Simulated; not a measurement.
[Mo(1,2-C2B9H11)(CO)3]2- (C5H11B9MoO3²⁻). The state is a singlet with charge -2. Geometry r2SCAN-D4/def2-SVP, basis def2-TZVP.

```xyz
29

B     0.549    0.125    1.386
B    -2.094   -0.994    0.948
B    -1.198    0.309    1.765
B    -2.045    0.622    0.245
B    -0.883   -1.995    0.078
B    -1.840   -0.787   -0.801
B     0.755   -1.340    0.383
B    -0.086   -0.957   -1.147
B    -0.483   -1.313    1.676
C    -0.786    0.549   -0.925
C    -0.430    1.158    0.498
C     1.731    2.519   -1.522
C     2.706    0.124   -2.206
C     3.291    1.159    0.174
Mo    1.641    0.762   -0.735
O     1.729    3.611   -1.993
O     3.347   -0.287   -3.113
O     4.296    1.395    0.754
H    -0.995    1.256   -1.732
H     1.242    0.570    2.274
H    -3.139   -1.422    1.393
H    -1.571    0.913    2.746
H    -2.925    1.440    0.116
H    -1.085   -3.179   -0.110
H    -0.415    2.246    0.586
H    -2.675   -0.969   -1.659
H     1.646   -2.157    0.508
H     0.105   -1.370   -2.270
H    -0.386   -1.986    2.683
```

```json
{"run": "A", "HOMO (eV)": "0.65", "LUMO (eV)": "6.41"}
{"run": "B", "HOMO (eV)": "2.38", "LUMO (eV)": "5.27"}
{"run": "C", "HOMO (eV)": "2.25", "LUMO (eV)": "5.65"}
{"run": "D", "HOMO (eV)": "1.46", "LUMO (eV)": "5.90"}
```

In the def2 sets Mo takes a core potential; there is no spin–orbit coupling. Single mean-field runs in def2-TZVP are fitted with def2-universal-jkfit. A multiply charged anion in the gas phase is held together partly by the finite basis. Another isomer (singlet) lies 0.68 eV lower at PBE0-D4/def2-TZVP; other spin states weren't run for this one.

**Question.** The runs used BHLYP, PBE, PBE0, r2SCAN. Estimate which is which.

**Answer.** A BHLYP (50 % exact exchange); B PBE (0 % exact exchange); C r2SCAN (0 % exact exchange); D PBE0 (25 % exact exchange). Exact exchange lowers occupied and raises empty levels; among semilocal functionals meta-GGAs tend to open the gap a little, and such runs are hard to tell apart. The gap grows from 2.89 eV (PBE) to 5.75 eV (BHLYP). At BHLYP-D4/def2-TZVP, PBE-D4/def2-TZVP, r2SCAN-D4/def2-TZVP, PBE0-D4/def2-TZVP the highest occupied level of the charge -2 singlet lies above zero (up to 2.38 eV). The electron is either unbound and held by the finite basis, or the level is raised by self-interaction error.

Wall-clock times with 29 atoms in the input: PBE0-D4/def2-TZVP single point, 3 s; BHLYP-D4/def2-TZVP single point, 3.8 s; PBE-D4/def2-TZVP single point, 4.4 s; r2SCAN-D4/def2-TZVP single point, 4.7 s. They ran on one NVIDIA H100 GPU, with 2 threads of AMD EPYC 7R13. Launch command: `dft run in.yaml --threads 2 --pin off --events-out ev --progress --plain --max-ram 22528MiB --backend cuda --devices 0, --max-vram 18GiB`. Each time covers all that its run computed. The hosts and some GPUs were shared, so the times are rough. The program was a development build.
